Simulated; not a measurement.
Results of a calculation; reference values are marked as such.
Po+, 83 electrons, occupied as [Hg] 6p3.

Level of theory: non-relativistic Kohn-Sham, LDA (Slater exchange, Perdew-Wang correlation), spin-polarised, spherical densities, point nucleus; open shells are filled with parallel spins first (spin-orbit coupling, left out, can overturn this in heavy ions); relativity is left out, which matters for an element this heavy (a radial shooting solver on a logarithmic mesh with Libxc functionals).

Energy parts (hartree):
| part | energy |
|---|---|
| total | -20670.9188 |
| kinetic | 20664.4877 |
| electron-nucleus | -49143.3270 |
| Hartree | 8175.5592 |
| exchange-correlation | -367.6388 |

Orbitals (lengths in bohr, moments of r in powers of bohr; r(max) is where P^2 peaks):
orbital	occ.	eigenvalue (hartree)	r(max)
1s up	1	-3051.296	0.01196
1s down	1	-3051.295	0.01196
2s up	1	-517.5823	0.06491
2s down	1	-517.5815	0.06491
2p up	3	-499.0788	0.05027
2p down	3	-499.0774	0.05027
3s up	1	-125.0900	0.1766
3s down	1	-125.0888	0.1766
3p up	3	-116.2048	0.1658
3p down	3	-116.2035	0.1658
3d up	5	-99.56245	0.1297
3d down	5	-99.56122	0.1297
4s up	1	-28.72906	0.3904
4s down	1	-28.72696	0.3904
4p up	3	-24.78791	0.3883
4p down	3	-24.78570	0.3883
4d up	5	-17.47991	0.3782
4d down	5	-17.47760	0.3782
4f up	7	-7.51314	0.3298
4f down	7	-7.51070	0.3297
5s up	1	-5.33504	0.8372
5s down	1	-5.32913	0.8373
5p up	3	-3.96324	0.8759
5p down	3	-3.95646	0.8759
5d up	5	-1.69614	0.9917
5d down	5	-1.68308	0.9908
6s up	1	-0.80127	1.997
6s down	1	-0.74037	1.977
6p up	3	-0.50808	2.303
6p down	0	-0.44607	2.293

The highest occupied level is 6p up at -13.825 eV. The spin density at the nucleus is -1.263 e/bohr^3 (1s -0.105, 2s 0.016, 3s 0.017, 4s -0.031, 5s -0.101, 6s -1.059). The density falls to 0.001 e/bohr^3 at r = 4.43 bohr. Spin moment in Bohr magnetons: 3. Virial ratio -V/T = 2.00031.

Run time: the calculation behind this took 0.47 s of wall time on one thread (processor not recorded).
